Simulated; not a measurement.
Input:

Input:
```yaml
crystal:
  periodic: [false, false, false]
  atoms:
    - {symbol: C, position_ang: [-0.00000000, -0.00000000, -1.22427249]}
    - {symbol: Cl, position_ang: [0.00000000, 0.00000000, 0.43209617]}
basis:
  gaussian:
    orbitals: STO-3G
magnetization: {spin_polarized: true, initial_magnetization: 1}
correlation: {method: fci, electrons: outside_noble_gas}
```

Task: Predict the final energy.

Result: -491.86831 Eh (FCI/STO-3G). The basis has 14 functions.
